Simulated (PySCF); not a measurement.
Ga(H)2(OH)(MeCN) (C2H6GaNO), SMILES CC#N.[OH][GaH2] (of its parts, which are bonded in the computed structure), neutral, multiplicity 1.

Coordinates come from a PBE-D3(BJ)/def2-SVP optimisation. The structure was generated by enumeration; whether it is a known compound was not checked.

These are CAM-B3LYP/def2-TZVP (PySCF) values and carry that method's errors.

```
Quantity                                                                                                          Value
---------------------------------------------------------------------------------------------  ------------------------
total energy                                                                                        -2134.77421 hartree
highest occupied level                                                                                         -8.77 eV
lowest empty level                                                                                              0.54 eV
orbital gap                                                                                                     9.31 eV
dipole moment                                                                                                    7.65 D
quadrupole, principal values (traceless, Buckingham form, about the centre of nuclear charge)  -16.41, -6.00, 22.40 D·Å
mean static polarisability                                                                         63.1 bohr³ (9.35 Å³)
polarisability, principal values                                                                 54.4, 55.3, 79.7 bohr³
```
